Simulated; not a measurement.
Results of a calculation; reference values are marked as such.
Q: The mean radii <r> (bohr) of the occupied orbitals of an atom or ion are listed with their occupations. Level of theory: scalar-relativistic Kohn-Sham, B86b exchange with PBE correlation, spin-polarised, spherical densities, finite nucleus; Fermi nuclear charge, rms radius of each element as measured or else 0.836 A^(1/3) + 0.57 fm (a radial shooting solver on a logarithmic mesh with Libxc functionals).

| orbital | occ. | <r> |
|---|---|---|
| 1s up | 1 | 0.01280 |
| 1s down | 1 | 0.01280 |
| 2s up | 1 | 0.05369 |
| 2s down | 1 | 0.05369 |
| 2p up | 3 | 0.05062 |
| 2p down | 3 | 0.05061 |
| 3s up | 1 | 0.1383 |
| 3s down | 1 | 0.1383 |
| 3p up | 3 | 0.1433 |
| 3p down | 3 | 0.1433 |
| 3d up | 5 | 0.1305 |
| 3d down | 5 | 0.1304 |
| 4s up | 1 | 0.2923 |
| 4s down | 1 | 0.2924 |
| 4p up | 3 | 0.3133 |
| 4p down | 3 | 0.3135 |
| 4d up | 5 | 0.3189 |
| 4d down | 4 | 0.3192 |
| 4f up | 7 | 0.3017 |
| 4f down | 4 | 0.3020 |
| 5f up | 1 | 0.6269 |

Name the element and its charge. Open shells, if any, are filled with parallel spins first.

A: Z = 96, curium, charge +39: Cm39+ in [Kr] 4d9 4f11 5f1. The 1s radius gives Z: for a bare nucleus <r> = (2 gamma + 1)/(2Z) with gamma = sqrt(1 - (Z/c)^2), 0.01264 bohr for Z = 96, and screening makes it slightly larger (0.01280 here). The occupations add up to 57, and the charge is Z minus that.

The calculation behind this took 0.24 s of wall time on one thread (processor not recorded).
